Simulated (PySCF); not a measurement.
hydrogen fluoride, charge +1, doublet, geometry from GFN2-xTB (a state made from the parent by changing its charge; the spin is typed, not shown lowest).

PySCF was given this input:
```python
from pyscf import gto, scf, dft

mol = gto.Mole()
mol.atom = '''
    F    -0.000000   -0.000000   -0.104454
    H     0.000000    0.000000    0.940088
'''
mol.basis = 'aug-cc-pvtz'
mol.charge = 1
mol.spin = 1
mol.verbose = 4
mol.build()

mf = dft.UKS(mol)
mf.xc = 'camb3lyp'
mf = mf.density_fit(auxbasis='def2-universal-jkfit')
mf.kernel()
```

**Question.** Estimate the Mulliken (on the basis functions themselves) charges in atom order that DF-CAMB3LYP/aug-cc-pVTZ run with PySCF returns for this input.

**Answer.** F1 0.36, H2 0.64

**Question.** Give the HOMO energy at the level DF-CAMB3LYP/aug-cc-pVTZ.

**Answer.** -27.53 eV

**Question.** Predict the nuclear repulsion energy from DF-CAMB3LYP/aug-cc-pVTZ.

**Answer.** 4.5595 Eh

**Question.** What is the computed total energy (DF-CAMB3LYP/aug-cc-pVTZ)?

**Answer.** -99.870922 Ha

**Question.** Predict the number of basis functions from DF-CAMB3LYP/aug-cc-pVTZ.

**Answer.** 69

**Question.** Predict the <S^2> from DF-CAMB3LYP/aug-cc-pVTZ.

**Answer.** 0.752

These values belong to the state on which the SCF converged, which isn't shown to be the lowest.
